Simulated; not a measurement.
Values are calculated unless marked as measured or tabulated.
Ionisation ladder of francium, from Fr I to Fr IX. Each ion is in the ground configuration listed by NIST, and IE = E(next ion) - E(this ion). Level of theory: Dirac Kohn-Sham, BLYP, spin-unpolarised, spherical densities, finite nucleus; open shells fill j = l - 1/2 first; Fermi nuclear charge, rms radius 5.6951 fm (a radial shooting solver on a logarithmic mesh with Libxc functionals).

species,configuration,E (hartree),"IE, Delta-SCF (eV)",-e(HOMO) (eV),HOMO,<r> HOMO (bohr),"IE, NIST (eV)",kind,error (eV)
Fr I,[Rn] 7s1,-24319.5748,4.046,2.114,7s1/2,5.48,4.073,exp.,-0.026
Fr II,[Rn],-24319.4261,20.499,15.988,6p3/2,2.33,22,semi-emp.,-1.901
Fr III,[Hg] 6p5,-24318.6728,29.957,25.124,6p3/2,2.23,34,semi-emp.,-3.543
Fr IV,[Hg] 6p4,-24317.5718,39.989,34.885,6p3/2,2.15,39,theory,+0.889
Fr V,[Hg] 6p3,-24316.1023,50.512,45.174,6p3/2,2.08,50,theory,+0.512
Fr VI,[Hg] 6p2,-24314.2460,68.332,62.284,6p1/2,1.84,67,theory,+1.332
Fr VII,[Hg] 6p1,-24311.7348,80.699,74.450,6p1/2,1.79,80,theory,+0.699
Fr VIII,[Hg],-24308.7692,109.45,102.47,6s1/2,1.61,106,theory,+3.5
Fr IX,[Xe] 4f14 5d10 6s1,-24304.7469,123.66,116.49,6s1/2,1.58,120,theory,+3.7

Reference values: NIST Atomic Spectra Database (exp. = measured, semi-emp. = semi-empirical, theory = theoretical value adopted there). Errors are taken from the NIST values before rounding. The ionisation energy per charge of the ion left behind rises most, in proportion, at Fr II ([Rn]), from 4.046 to 10.250 eV. Against the entries that are not theoretical the mean signed error is -6.6 % and the largest -10.6 %. Spin polarisation and multiplet splitting are left out, so open shells lie too high by an amount that depends on their filling.

Beside tabulated values, note that spin-unpolarised runs miss the spin-polarisation part of the exchange energy of open shells.

Time and hardware: 10 timed runs behind this took 0.16 to 3.9 s of wall time each (median 0.18 s), on one thread (processor not recorded).
